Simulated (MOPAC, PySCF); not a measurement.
Al12H3NSi, neutral singlet in the gas phase. 

Cartesian coordinates (Å):
```xyz
17

Si     0.0013     0.6602     1.0703
Al     0.0005    -0.7662    -1.2372
Al    -1.3765    -1.6250     0.9567
Al    -2.2187     0.5977    -0.4127
Al    -0.0041    -0.7934     3.2363
Al    -1.3882     2.8658     0.9782
Al     2.2239     0.5878    -0.4087
Al     0.0063     1.9613    -1.2621
Al     1.3693    -1.6311     0.9594
Al    -2.2563     0.6102     2.3751
Al     0.0022     2.1105     3.4182
Al     1.4005     2.8596     0.9806
Al     2.2562     0.6001     2.3792
N     -0.0032    -1.8645    -3.0219
H     -0.0072    -2.8727    -2.8378
H     -0.8307    -1.6467    -3.5860
H      0.8248    -1.6534    -3.5877
```
Charge 0, multiplicity 1.

All levels are single points at this geometry (B3LYP-D3(BJ)/def2-SVP); Pople sets use spherical d functions. Orbital energies aren't observables, and empty levels follow the basis.

PBE-D3(BJ)/def2-SVP in PySCF gives gap (eV) = 1.81.

Question: Estimate the gap (eV) from each of these levels: B3LYP-D3(BJ)/def2-SVP in PySCF; ωB97X-D3(BJ)/def2-SVP in PySCF; B3LYP/6-31G* in PySCF; PBE/6-31G* in PySCF; HF/6-31G* in PySCF; PM3 in MOPAC; PM6 in MOPAC; PM7 in MOPAC.

Answer: 
```tsv
level	gap (eV)
B3LYP-D3(BJ)/def2-SVP in PySCF	2.69
ωB97X-D3(BJ)/def2-SVP in PySCF	5.68
B3LYP/6-31G* in PySCF	2.71
PBE/6-31G* in PySCF	1.81
HF/6-31G* in PySCF	6.04
PM3 in MOPAC	4.25
PM6 in MOPAC	3.71
PM7 in MOPAC	5.55
```
